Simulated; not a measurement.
The numbers below are computed, except where a source is named.
Exchange energies: the exact (Fock) value of the Kohn-Sham orbitals and density-functional approximations, in hartree. Species: Li2+ 1s1; Hg [Hg]; Fm85+ [Ne] 3s2 3p3; Cd [Kr] 4d10 5s2. Level of theory: non-relativistic Kohn-Sham, r2SCAN, spin-polarised, spherical densities, point nucleus; meta-GGA in the generalised Kohn-Sham scheme (a radial shooting solver on a logarithmic mesh with Libxc functionals). Every spin shell is full or empty, so the densities are truly spherical. Functionals are evaluated on that one density, not self-consistently.

\begin{tabular}{lrrrr}
functional & Li2+ & Hg & Fm85+ & Cd \\ \hline
exact & -0.935491 & -345.132 & -201.165 & -148.830 \\
LDA & -0.80268 & -332.07 & -187.42 & -141.52 \\
PBE & -0.91653 & -344.01 & -200.27 & -148.23 \\
PW91 & -0.91933 & -345.35 & -201.13 & -148.86 \\
OPTX & -0.93027 & -351.72 & -202.34 & -150.63 \\
SOGGA & -0.87462 & -338.96 & -195.07 & -145.42 \\
B86b & -0.92541 & -345.19 & -201.41 & -148.87 \\
G96 & -0.93212 & -346.78 & -201.89 & -149.36 \\
EV93 & -0.97088 & -343.42 & -202.62 & -148.47 \\
revTPSS & -0.93575 & -342.07 & -199.72 & -147.51 \\
TASK & -0.93582 & -338.87 & -195.42 & -145.47 \\
\end{tabular}

Time and hardware: 4 timed runs behind this took 0.1 to 0.44 s of wall time each, on one thread (processor not recorded).
